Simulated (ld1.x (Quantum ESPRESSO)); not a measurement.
## Building the RRKJ potential for Ta (Z = 73) (LDA (PZ), fully relativistic).

Ta (Z = 73), norm-conserving RRKJ (Kleinman–Bylander form), made with ld1.x (Quantum ESPRESSO) 7.5 (LDA (PZ), fully relativistic). Core [Kr] 4d10 4f14, reference 5s2 5p6 5d3 6s2 6p0. Waves: 5s (bound): rc 1.25 bohr; 5d (bound): rc 2.15 bohr; 5p (bound): rc 1.70 bohr. Local part: the p channel. Core correction: a·sin(br)/r model core inside 0.65 bohr. rho0 = 0.02.

Open shells are filled in proportion to 2j + 1 (rel_dist='average').

Occupied shells without a wave of their own: 6s. They enter only through the test configuration that unscreens the potential, and ld1.x also counts them in the model core charge.

All-electron outer shells of the reference configuration (LDA (PZ), scalar-relativistic, ld1.x):

| shell | level (eV) | outermost node (bohr) | outermost maximum (bohr) |
| --- | --- | --- | --- |
| 4d | -222.00 | 0.22 | 0.46 |
| 5s | -73.19 | 0.54 | 0.98 |
| 5p | -39.56 | 0.58 | 1.13 |
| 4f | -24.93 | – | 0.44 |
| 6s | -5.62 | 1.32 | 2.74 |
| 5d | -3.79 | 0.65 | 1.58 |
| 6p | -1.48 | 1.59 | 3.89 |

Q: Does the generator finish with these settings?

A: No. ld1.x (Quantum ESPRESSO) 7.5 stopped with "run_pseudo: Errors in PS-KS equation": the pseudo-atom solver did not find the valence states with the expected number of nodes, which is the usual sign of a ghost state. Before that it printed "Warning: n=2, l=0 expected 1 nodes, found 2".

Cost: the calculation behind this lasted 1.1 s of wall time on one thread (processor not recorded).
